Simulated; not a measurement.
Consider the ligand exchange at the Si–N bond: `N[SiH3]` + `[SiH3]C[AsH2]` → `[SiH3]C[AsH][SiH3]` + NH₃.

Gas-phase electronic energies from the program, PBE0-D4/def2-TZVP geometries. CCSD(T)/CBS adds triple-zeta CCSD(T) − MP2 to the extrapolated MP2 energy (def2 sets, frozen cores). This one scheme is used for every species. Functionals use def2-TZVPP. For As outer-core shells are correlated without core-valence functions, which leaves a few kJ/mol of doubt a bond. Scalar relativity is left out up to krypton. Each species was taken in one conformer, which may not be the lowest.

```tsv
level	ΔE (kcal/mol)
r2SCAN-D4	3.1
CCSD(T)/def2-TZVPP	3.7
SCS-MP2/def2-QZVPP	4.8
CCSD/CBS(def2)	4.0
```

Q: What does CCSD(T)/CBS give? (Best estimate.)

A: the program gave: +3.2 kcal/mol. The listed levels differ from it by -0.1, 0.5, 1.6, 0.8 kcal/mol.

Largest T1 diagnostic among the species: 0.011.

In def2-TZVPP, CCSD(T) changes the Hartree–Fock value by −4.6 kcal/mol (the triples alone add −0.8 kcal/mol) and MP2 changes it by −4.7 kcal/mol. From PBE to PBE0 (25 % exact exchange), in def2-TZVPP and without D4, ΔE moves by +0.9 kcal/mol. The D4 term adds −1.6 kcal/mol with B3LYP and −0.9 kcal/mol with PBE0; it sums over pairs of atoms, weighted by their polarisabilities, and B3LYP, whose exchange is more repulsive, gets the larger term.

B3LYP here is the variant with VWN-RPA as its local correlation; programs differ in this.

CCSD(T)/CBS has its own doubt, a few kJ/mol and more with outer-core shells, so smaller differences from it don't rank the levels.

Wall-clock times of runs on species here (4 to 13 atoms): PBE0-D4/def2-TZVPP single point (4 runs), 0.46 to 6 s each; PBE0-D4/def2-TZVP vibrational analysis (3 runs), 7.5 s to 3.5 min each; CCSD(T)/def2-QZVPP single point (2 runs), 10 to 49 s each; CCSD(T)/def2-TZVPP single point (4 runs), 1.6 s to 6.6 min each. They ran on 2 to 4 threads of various AMD EPYC and Arm Neoverse processors. The hosts were shared with other jobs. The program was a development build.
